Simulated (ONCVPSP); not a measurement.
## Configuration tests for S (ONCV)

ONCVPSP 4.0.1 input, shortened (lines: element, Z, core and valence counts, functional; n l f; lmax; l rc ep ncon nbas qcut; lloc lpopt rc5 dvloc0; l nproj debl; icmod fcfact rcfact), LDA (Perdew-Wang 92), non-relativistic:

```
  S 16.00    3    2  -001012      upf
    1    0    2.00
    2    0    2.00
    2    1    6.00
    3    0    1.75
    3    1    4.25
    2
    0    1.15    0.00    4    9    4.50
    1    1.40    0.00    5    9    7.10
    2    1.15    0.38    4    7    7.90
    2    5    1.15    0.00
    0    1    3.40
    1    1    3.50
    2    0    1.60
    3    4.00    1.50
```

Energies are relative to the spin-unpolarised reference configuration 3s1.75 3p4.25; without spin polarisation the order of configurations can differ from experiment. Not all tests gave a result: 1 of 4 tests not solved or not reliable.

| valence configuration | charge | ΔE all-electron (eV) | error AE − PS (meV) |
| --- | --- | --- | --- |
| 3s2 3p4 | 0 | -2.516 | -0.1 |
| 3s2 3p3 | +1 | 9.356 | -1.4 |
| 3s0 3p6 | 0 | 17.829 | +1.3 |

Levels in the configuration 3s0 3p6:

```
level  all-electron (eV)  pseudo (eV)
   3p             -8.150       -8.146
```

Note: ghosts flagged at negative energy: s at -26.3 eV; no localised positive-energy state flagged. A true bound ghost makes a file unfit for plane-wave use.

Timing: the ONCVPSP run behind this took 1.7 s on one thread (processor not recorded).
